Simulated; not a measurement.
Born–Oppenheimer molecular dynamics of FGe2H7S (11 atoms, charge 0, multiplicity 1). It starts at the highest image of a converged band. Of that band: Neighbouring images differ by up to 1.7 eV, so the band resolves the path poorly. A vibrational analysis at the climbing image gives one clearly imaginary mode, 394i cm⁻¹: a first-order saddle point.

These are results of RHF/def2-SVP, not measurements.

| Property | Result |
| --- | --- |
| ensemble | NVE (velocity Verlet) |
| time step | 0.5 fs |
| steps asked | 200 |
| starting velocities drawn for | 100 K |
| seed | 8114 |

First frame:

```xyz
11
Properties=species:S:1:pos:R:3
Ge -0.030 -0.218 -0.111
F 0.153 -0.097 1.944
H 1.312 0.212 -0.683
H -0.889 1.042 0.103
Ge -1.363 -1.988 -1.160
H -2.088 -2.749 -0.048
H -2.398 -1.337 -2.090
H -0.441 -2.914 -1.948
S 1.470 -2.287 1.088
H 0.500 -3.164 1.373
H 0.739 -0.924 2.007
```

(1) What does the run give?

(2) What happens to the structure?

(3) How do temperature and energy run in time?

## Answers

(1) The run went to its last step.

```json
{
 "steps done": "200",
 "time covered": "100 fs",
 "mean temperature over the second half": "1130 K",
 "spread of the potential energy over the second half": "24.2 meV per atom",
 "mean potential energy of the second half above the start": "-109.0 meV per atom"
}
```

The conserved energy stayed within 0.29 meV per atom of its start (net change -0.26 meV per atom), so the integration is sound. The kinetic energy rose, since the run started high on the potential surface and went downhill. It ends in pieces (FGe2H5 + H2S), so much of that is their flight and rotation, not heat. A run of 0.1 ps of so small a system gives no equilibrium averages. The orbitals stay closed-shell, which can raise the energy where a bond breaks towards radicals; this wasn't checked here.

(2) Between its relaxed ends the band would form Ge1–S9, F2–H11 and break Ge1–F2, S9–H11. These pairs go: Ge1–S9 2.82 → 4.04 Å, F2–H11 1.02 → 4.90 Å, Ge1–F2 2.07 → 1.69 Å, S9–H11 1.80 → 1.33 Å. In the last frame they stand as before the step (other bonds may differ from the relaxed reactants and products). It ends as FGe2H5 + H2S. Pairs count as bonded within 1.25 times the sum of covalent radii (0.12 Å more for H–H). The details hang on the random start.

(3) 
| time (fs) | T (K) | potential energy less start (eV) | conserved less start (meV/atom) |
| --- | --- | --- | --- |
| 0 | 100 | 0.000 | 0.00 |
| 5 | 63 | 0.044 | 0.02 |
| 10 | 39 | 0.072 | 0.03 |
| 15 | 64 | 0.042 | 0.00 |
| 20 | 41 | 0.069 | 0.02 |
| 25 | 42 | 0.068 | 0.03 |
| 30 | 89 | 0.013 | 0.02 |
| 35 | 331 | -0.270 | -0.04 |
| 40 | 595 | -0.577 | -0.11 |
| 45 | 871 | -0.897 | 0.07 |
| 50 | 1184 | -1.260 | 0.10 |
| 55 | 918 | -0.951 | 0.02 |
| 60 | 851 | -0.876 | -0.20 |
| 65 | 1271 | -1.365 | -0.24 |
| 70 | 1343 | -1.447 | -0.06 |
| 75 | 1138 | -1.207 | -0.04 |
| 80 | 858 | -0.880 | 0.10 |
| 85 | 882 | -0.909 | 0.09 |
| 90 | 1133 | -1.202 | 0.01 |
| 95 | 1536 | -1.673 | -0.25 |
| 100 | 1605 | -1.754 | -0.26 |

Run time: 3.5 min on 4 threads of Intel(R) Xeon(R) 6975P-C (Granite Rapids), with other jobs on the host, peak memory 0.39 GiB.
